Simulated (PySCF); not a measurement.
Settings: PySCF, density fitting, no solvent, no relativity; the PBE0-D3(BJ)/def2-SVP geometry of a molecule is the same in every run. Shieldings use GIAOs. Magnitudes of the dipole are compared, for one conformer each. Basis functions per molecule: 197–265 in aug-cc-pVDZ, 119–157 in cc-pVDZ.

Dipole moment (D):

```csv
molecule,PBE0/aug-cc-pVDZ,PBE0/cc-pVDZ
CNc1ccccc1,2.00,2.07
CCc1cccnc1,2.50,2.28
C[Si](C)(C)Cl,2.39,2.44
CC[C@H](C)Cl,2.21,2.11
CC(C)(C)Cl,2.31,?
CCc1ccccn1,1.77,1.63
NCc1ccccc1,1.20,1.09
C#CS(F)(F)(F)(F)F,2.66,2.66
Cc1ccccc1N,1.76,1.96
```

Question: What should PBE0/cc-pVDZ give for `CC(C)(C)Cl`?

Answer: The basis change moves the other 8 molecules by -0.03 D on average (standard deviation 0.14), which puts `CC(C)(C)Cl` at 2.31 − 0.03 = 2.28 D. A straight line through the pairs, y = 0.985x − 0.00, gives 2.28 D. The run gave 2.21 D: the mean change misses by 0.07, the line by 0.07 D.

Question: Which of the two rules would one have trusted beforehand?

Answer: Leaving out each listed molecule in turn and predicting it from the rest, the mean change misses by 0.127 D on average and the line by 0.155; so the mean change, and for `CC(C)(C)Cl` it wasn't the closer one.

Question: How even is the effect, and which conclusions about the order would change?

Answer: Among the 8 molecules with both values given it runs from -0.22 D for `CCc1cccnc1` to +0.20 D for `Cc1ccccc1N`; `CC(C)(C)Cl` moves by -0.10 D, inside this range. The change is not of one sign for all. Of the 28 pairs among the 8, 2 change order, the widest-spaced at PBE0/aug-cc-pVDZ being `CCc1cccnc1` and `C[Si](C)(C)Cl`, 0.11 D apart there.

Neither level serves as a reference here, and other classes of molecule may behave otherwise.

Wall-clock times with 9 to 17 atoms in the input: PBE0/cc-pVDZ NMR shielding (9 runs), 9.8 to 22 s each; PBE0/aug-cc-pVDZ NMR shielding (9 runs), 21 to 50 s each. They ran on one thread of Intel Xeon Platinum 8488C (where recorded). The times give a sense of scale, and aren't a controlled comparison. Some hosts were shared with other jobs.
